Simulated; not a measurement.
A set of 12 reactions (substitution), with CCSD(T)/CBS values in kJ/mol:

```json
{"reaction": "`BC(F)BC` + H₂S → `CBC(F)S` + BH₃", "ΔE": "54.7"}
{"reaction": "`N=[CH][AlH][CH2][SiH3]` + CH₃NH₂ → `CNC=N` + `[AlH2][CH2][SiH3]`", "ΔE": "-17.2"}
{"reaction": "`C#CO[CH2][AlH][OH]` + H–F → `C#COCF` + `[OH][AlH2]`", "ΔE": "86.6"}
{"reaction": "`BC(=N)CS` + H–F → `BC(=N)CF` + H₂S", "ΔE": "59.6"}
{"reaction": "`CO[CH2][AlH][SiH3]` + H–F → `COCF` + `[AlH2][SiH3]`", "ΔE": "29.1"}
{"reaction": "`NC(=O)[SiH2]CCl` + `[SiH3][TeH]` → `[SiH3][Te]CCl` + `NC(=O)[SiH3]`", "ΔE": "39.3"}
{"reaction": "`FC[SiH](F)F` + `C=N` → `C=NCF` + `F[SiH2]F`", "ΔE": "4.7"}
{"reaction": "`CBOC1O[SiH2]1` + HBr → `BrC1O[SiH2]1` + `CBO`", "ΔE": "-16.6"}
{"reaction": "`[CH3][GeH2][CH2][AlH2]` + HBr → `[CH3][GeH2][CH2]Br` + `[AlH3]`", "ΔE": "70.9"}
{"reaction": "`CC([SiH3])=S` + `[NH2][AlH2]` → `CC(=S)[NH][AlH2]` + SiH₄", "ΔE": "-17.8"}
{"reaction": "`N=[CH][AlH][CH2][SiH3]` + `OCF` → `N=COCF` + `[AlH2][CH2][SiH3]`", "ΔE": "28.2"}
{"reaction": "`OCCCF` + H–F → `FCCF` + CH₃OH", "ΔE": "64.4"}
```

Computed with an electronic-structure code on PBE0-D4/def2-TZVP structures; ΔE is electronic, products minus reactants. CCSD(T)/CBS is the MP2 limit (def2-TZVPP, def2-QZVPP) plus CCSD(T) − MP2 in def2-TZVPP, frozen cores. This one scheme is used for every species. DFT in def2-TZVPP. B3LYP here is the variant with VWN-RPA as its local correlation; programs differ in this. def2 core potentials past Kr. For Br, Ge, Te outer-core shells are correlated without core-valence functions, which leaves a few kJ/mol of doubt a bond. Scalar relativity is left out up to krypton. One conformer a species, not always the lowest. Close contacts that the SMILES don't draw, and that count in the energies: S···B 2.17 Å in `CBC(F)S`; S···B 2.14 Å in `BC(=N)CS`.

(1) Give the mean, mean absolute and largest difference (level minus CCSD(T)/CBS, kJ/mol) for: PBE-D4, r2SCAN-D4, PBE0-D4, B3LYP-D4, ωB97M-V, r2SCAN, PBE0, B3LYP, MP2/def2-TZVPP, SCS-MP2/def2-TZVPP, CCSD(T)/def2-TZVPP, SCS-MP2/def2-QZVPP, HF/CBS(def2), CCSD/CBS(def2). (Best estimate.)

The largest T1 diagnostic in the set is 0.017, for `CC(=S)[NH][AlH2]` (customary mark 0.02).

CCSD(T)/CBS is a level of theory with its own doubt, and the functionals carry their triple-zeta basis error, so these figures describe this set and don't rank the functionals.

Results:

(1) Computed: 
| level | mean | mean absolute | largest |
| --- | --- | --- | --- |
| PBE-D4 | -3.9 | 7.4 | 15.5 |
| r2SCAN-D4 | -5.3 | 8.0 | -17.3 |
| PBE0-D4 | -3.3 | 7.1 | -15.2 |
| B3LYP-D4 | -7.7 | 9.3 | -17.9 |
| ωB97M-V | -3.4 | 6.5 | -11.2 |
| r2SCAN | -5.9 | 8.5 | -17.3 |
| PBE0 | -5.0 | 7.8 | -14.5 |
| B3LYP | -10.6 | 13.3 | -30.6 |
| MP2/def2-TZVPP | -1.0 | 4.6 | 11.3 |
| SCS-MP2/def2-TZVPP | -5.4 | 5.4 | -11.6 |
| CCSD(T)/def2-TZVPP | -2.5 | 3.7 | -7.0 |
| SCS-MP2/def2-QZVPP | -3.7 | 3.7 | -7.3 |
| HF/CBS(def2) | -18.4 | 26.2 | -74.0 |
| CCSD/CBS(def2) | -1.3 | 3.3 | -11.0 |

Wall times of runs on species here (2 to 14 atoms): PBE-D4/def2-TZVPP single point (41 runs), 0.2 to 6 s each on 2 to 4 threads, plus one NVIDIA H100 GPU for one of the runs; B3LYP-D4/def2-TZVPP single point (41 runs), 0.25 to 11 s each on 2 to 4 threads, plus one NVIDIA H100 GPU for one of the runs; B97M-V/def2-TZVPP single point (30 runs), 0.45 to 13 s each on 2 to 4 threads; CCSD(T)/def2-QZVPP single point (12 runs), 0.75 to 87 s each on 2 to 4 threads, plus one NVIDIA H100 GPU for one of the runs; PBE0-D4/def2-TZVP relaxation (41 runs), 0.6 s to 3.3 min each on 2 to 4 threads, plus one NVIDIA H100 GPU for 2 of the runs; PBE0-D4/def2-TZVP vibrational analysis (30 runs), 1.2 s to 3.8 min each on 2 to 4 threads. They ran on various AMD EPYC, Arm Neoverse and Intel Xeon processors (where recorded). Some hosts and some GPUs were shared, and the program was a development build.
